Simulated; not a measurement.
Reactions of `[SiH3]CCI`.

Computed with an electronic-structure code on PBE0-D4/def2-TZVP structures; ΔE is electronic, products minus reactants. CCSD(T)/CBS is the MP2 limit (def2-TZVPP, def2-QZVPP) plus CCSD(T) − MP2 in def2-TZVPP, frozen cores. This one scheme is used for every species. Functionals use def2-TZVPP. Open shells (•) are unrestricted, without spin–orbit coupling. Elements past krypton have def2 core potentials. For As, Ga, I outer-core shells are correlated without core-valence functions, which leaves a few kJ/mol of doubt a bond. Scalar relativity is left out up to krypton. Each species was taken in one conformer, which may not be the lowest.

```
                                                   reaction  B2PLYP (kJ/mol)  PBE0-D4 (kJ/mol)  HF/CBS(def2) (kJ/mol)  ωB97X-V (kJ/mol)  CCSD(T)/CBS(def2) (kJ/mol)
                   `[SiH3]CCI` → `[CH2]I`• + `[CH2][SiH3]`•              367               377                    249               384                         390
          `[SiH3]CCI` + `[SiH3]S` → `[SiH3]CS[SiH3]` + `CI`               17                14                     19                15                          16
         `[SiH3]CCI` + `C[AsH]C` → `C[As](C)[SiH3]` + `CCI`              -34               -40                    -28               -34                         -36
  `[SiH3]CCI` + `ClC[SiH2]Cl` → `[SiH3]C[SiH2]Cl` + `ClCCI`              -28               -29                    -29               -29                         -29
                           `[SiH3]CCI` + HI → `ICCI` + SiH₄               27                32                     31                33                          25
                                 `[SiH3]CCI` → `C[SiH](C)I`             -187              -194                   -192              -190                        -189
`[SiH3]CCI` + `[Cl][AlH][Cl]` → `[SiH3][AlH][Cl]` + `ClCCI`              210               197                    219               205                         210
      `[SiH3]CCI` + `OC(O)(O)O` → `OC(O)(O)O[SiH3]` + `CCI`              -92               -80                   -107               -90                         -89
 `[SiH3]CCI` + `C[NH][GaH2]` → `C[N]([SiH3])[GaH2]` + `CCI`              -59               -54                    -66               -58                         -60
                                  `[SiH3]CCI` → `CC[SiH2]I`             -128              -134                   -138              -132                        -129
```

Largest T1 diagnostic: 0.016, for `[CH2]I`•.

Wall-clock times of runs on species here (2 to 13 atoms): PBE0-D4/def2-TZVPP single point (23 runs), 0.35 to 7.5 s each on 2 to 4 threads; wB97X-V/def2-TZVPP single point (23 runs), 0.9 to 17 s each on 2 to 4 threads; CCSD(T)/def2-QZVPP single point (5 runs), 2.6 to 63 s each on 2 to 4 threads, plus one NVIDIA H100 GPU for one of the runs; MP2/def2-QZVPP single point (17 runs), 5.5 to 39 s each on 2 to 4 threads; CCSD(T)/def2-TZVPP single point (23 runs), 0.8 s to 5.5 min each on 2 to 4 threads, plus one NVIDIA H100 GPU for one of the runs; PBE0-D4/def2-TZVP vibrational analysis (20 runs), 3.6 s to 4 min each on 2 to 4 threads. They ran on various AMD EPYC, Arm Neoverse and Intel Xeon processors (where recorded). Some hosts and some GPUs were shared, so the times are rough. The program was a development build.
